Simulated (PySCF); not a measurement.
A TDDFT job was run through a driver script with this input:

```
{"job": {"kind": "uv", "xc": "wB97X-D", "basis": "def2-SVPD", "nstates": 8, "ntriplets": 3}, "charge": 0, "multiplicity": 1}
C      2.577546    -0.526332     0.163415
C      1.701953     0.321371    -0.342380
C      0.535930     0.840007     0.436876
F      0.343126     2.174012     0.169661
O     -0.640477     0.170317     0.061546
Al    -1.181646    -1.072623    -1.302976
C     -1.758683     0.481787     0.821382
F     -1.577642     0.040050     2.092948
H      2.494775    -0.901096     1.170295
H      3.402102    -0.891670    -0.422253
H      1.770828     0.705573    -1.348942
H      0.688044     0.759306     1.525076
H     -2.295910    -0.138792    -1.929285
H      0.173138    -1.270111    -2.051743
H     -1.694361    -2.182850    -0.307905
H     -1.940196     1.563211     0.870997
H     -2.605523    -0.060129     0.383380
```

Computed, not measured: PySCF, TDDFT wB97X-D/def2-SVPD, vertical, gas phase, core orbitals frozen in the response. Job line and output are in the format of a driver script around the code.

(1) What does the script print for it, SCF cycles aside?

## Answers

(1) 
```
converged SCF energy = -674.6090266415

Static polarisability (au): isotropic 85.305, principal 78.213 80.777 96.926

Singlet excitations
state   eV       nm        f      main configurations
  1   6.4033    193.6   0.06576   H-1->L 0.90
  2   6.7199    184.5   0.00211   H->L 0.56, H->L+2 0.29
  3   7.1270    174.0   0.00934   H-1->L+2 0.57, H-1->L+3 0.09
  4   7.2365    171.3   0.01433   H->L+2 0.39, H->L 0.38
  5   7.6696    161.7   0.07245   H->L+1 0.73
  6   7.7123    160.8   0.00603   H->L+6 0.15, H-1->L+1 0.15, H-2->L 0.13
  7   7.7189    160.6   0.32957   H-2->L 0.49, H-1->L+1 0.30
  8   7.8086    158.8   0.08611   H-1->L+1 0.32, H-2->L 0.22, H-1->L+3 0.12

Triplet excitations (Tamm-Dancoff, eV): 4.4505 6.3577 6.4076
```

Geometry: GFN2-xTB, one conformer, isolated molecule.

H and L stand for HOMO and LUMO.

The values belong to the conformer `[CH2:1]=[CH:2][C@@H:3]([F:4])[O+:5]([AlH3-:6])[CH2:7][F:8]`: C1–C2–C3–F4 140°, C2–C3–O5–Al6 -9°, C3–O5–C7–F8 -66°.

The pairwise dispersion term of wB97X-D wasn't added to the energies; at a given geometry it leaves orbitals and properties as they are.

Cost: the TDDFT wB97X-D/def2-SVPD run behind this (17 atoms in its input) took 2.1 min of wall time on one thread of Arm Neoverse N1, with a peak memory of 1 GiB. The host was shared, so the time is rough.
